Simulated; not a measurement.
`O[SiH2][SiH](O)S` + `C=C[SiH](O)O` → `C=C[SiH](O)O[SiH2]O` + `O[SiH2]S`  (cleavage of the Si–Si bond)

Program: an electronic-structure code. Geometries: PBE0-D4/def2-TZVP. ΔE: electronic, gas phase. CCSD(T)/CBS adds triple-zeta CCSD(T) − MP2 to the extrapolated MP2 energy (def2 sets, frozen cores). Functionals use def2-TZVPP. B3LYP here is the variant with VWN-RPA as its local correlation; programs differ in this. One conformer a species, not always the lowest.

```tsv
level	ΔE (kcal/mol)	difference from CCSD(T)/CBS
r2SCAN-D4	-32.2	1.5
PBE	-26.4	7.3
r2SCAN	-32.0	1.7
B3LYP	-32.5	1.2
HF/def2-TZVPP	-39.3	-5.6
MP2/def2-TZVPP	-35.2	-1.5
CCSD/def2-TZVPP	-34.7	-1.0
SCS-MP2/def2-QZVPP	-36.0	-2.3
HF/CBS(def2)	-40.0	-6.3
MP2/CBS(def2)	-35.0	-1.3
CCSD(T)/CBS	-33.7	0
```

Largest T1 diagnostic among the species: 0.012.

From PBE to PBE0 (25 % exact exchange), in def2-TZVPP and without D4, ΔE moves by −2.6 kcal/mol. In def2-TZVPP, CCSD(T) changes the Hartree–Fock value by +5.3 kcal/mol (the triples alone add +0.8 kcal/mol) and MP2 changes it by +4.1 kcal/mol.

CCSD(T)/CBS has its own doubt, a few kJ/mol and more with outer-core shells, so smaller differences from it don't rank the levels.

Wall-clock times of runs on species here: PBE0-D4/def2-TZVP vibrational analysis (2 runs), 1.9 to 2.1 min each. They ran on 2 to 4 threads of AMD EPYC 7571 or Arm Neoverse V2. Shared hosts; development build.
